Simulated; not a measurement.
Species: the einsteinium ion Es54+. Configuration: [Kr] 4d9. Calculated with a radial shooting solver on a logarithmic mesh with Libxc functionals: Dirac Kohn-Sham, relativistic LDA (MacDonald-Vosko exchange, VWN5 correlation), spin-unpolarised, spherical densities, finite nucleus; open shells fill j = l - 1/2 first; Fermi nuclear charge, rms radius 5.85 fm (estimated from 0.836 A^(1/3) + 0.57 fm).

Unscreened Slater integrals over Kohn-Sham orbitals (eV). Large and small components are both included.

integral          value
F0(4d5/2,4d5/2)  84.793
F2(4d5/2,4d5/2)  42.928
F4(4d5/2,4d5/2)  29.238
F0(4d5/2,4d3/2)  85.972
F2(4d5/2,4d3/2)  43.363
G2(4d5/2,4d3/2)  42.895
G4(4d5/2,4d3/2)  29.236
F0(4d5/2,4p3/2)  83.900
F2(4d5/2,4p3/2)  42.524
G1(4d5/2,4p3/2)  52.070
G3(4d5/2,4p3/2)  33.542
F0(4d5/2,4p1/2)  88.358
G3(4d5/2,4p1/2)  35.129
F0(4d3/2,4d3/2)  87.229
F2(4d3/2,4d3/2)  43.934
F0(4d3/2,4p3/2)  85.021
F2(4d3/2,4p3/2)  42.808
G1(4d3/2,4p3/2)  51.303
G3(4d3/2,4p3/2)  33.206
F0(4d3/2,4p1/2)  89.753
G1(4d3/2,4p1/2)  57.204
F0(4p3/2,4p3/2)  83.330
F2(4p3/2,4p3/2)  42.926
F0(4p3/2,4p1/2)  87.539
G2(4p3/2,4p1/2)  41.576
F0(4p1/2,4p1/2)  92.886

Time and hardware: the calculation behind this took 0.1 s of wall time on one thread (processor not recorded).
